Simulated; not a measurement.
C₃H₉GaOS (`C[CH](C)[Ga]([OH])[SH]`). Charge 0, multiplicity 1. Geometry: relaxed with PBE0-D4/def2-TZVP. It is one conformer, not always the lowest.

```xyz
15

C    -1.261    0.025    1.275
C    -0.696   -0.051   -0.139
C    -0.752    1.297   -0.851
Ga    1.128   -0.814   -0.145
O     2.398   -0.421   -1.349
S     1.859   -2.263    1.344
H    -1.251   -0.946    1.777
H    -2.299    0.377    1.259
H    -0.694    0.721    1.899
H    -1.296   -0.769   -0.712
H    -1.780    1.676   -0.881
H    -0.399    1.237   -1.884
H    -0.148    2.051   -0.338
H     2.131    0.225   -2.006
H     3.062   -2.342    0.750
```

Task: What is the dipole moment at ωB97M-V/def2-TZVPP? (An estimate is asked.)

Result: Computed: 2.70 D, with components (-1.91, 1.59, -1.06) D in this frame, pointing from negative to positive charge.

Task: And with PBE, r2SCAN, B3LYP? (Best estimate.)

Result: Computed: PBE 2.59 D, r2SCAN 2.68 D, B3LYP 2.69 D.

Task: Give the Mulliken charges with ωB97M-V, r2SCAN, PBE in def2-TZVPP. (An estimate is asked.)

Result: the program gave:
| atom | ωB97M-V | r2SCAN | PBE |
| --- | --- | --- | --- |
| C1 | -0.33 | -0.15 | -0.26 |
| C2 | -0.21 | -0.05 | -0.07 |
| C3 | -0.33 | -0.16 | -0.27 |
| Ga4 | 0.50 | 0.48 | 0.40 |
| O5 | -0.40 | -0.43 | -0.37 |
| S6 | -0.29 | -0.30 | -0.30 |
| H7 | 0.12 | 0.06 | 0.09 |
| H8 | 0.10 | 0.04 | 0.07 |
| H9 | 0.11 | 0.05 | 0.09 |
| H10 | 0.10 | 0.03 | 0.07 |
| H11 | 0.11 | 0.04 | 0.08 |
| H12 | 0.10 | 0.04 | 0.08 |
| H13 | 0.12 | 0.06 | 0.09 |
| H14 | 0.16 | 0.18 | 0.17 |
| H15 | 0.13 | 0.12 | 0.13 |

B3LYP here is the variant with VWN-RPA as its local correlation; programs differ in this.

Wall times of runs on this molecule (15 atoms): PBE0-D4/def2-TZVPP single point, 9.5 s; wB97M-V/def2-TZVPP single point, 16 s; PBE0-D4/def2-TZVP relaxation, 91 s. They ran on one NVIDIA H100 GPU, with 2 threads of AMD EPYC 7R13. The hosts and some GPUs were shared with other jobs. The program was a development build.
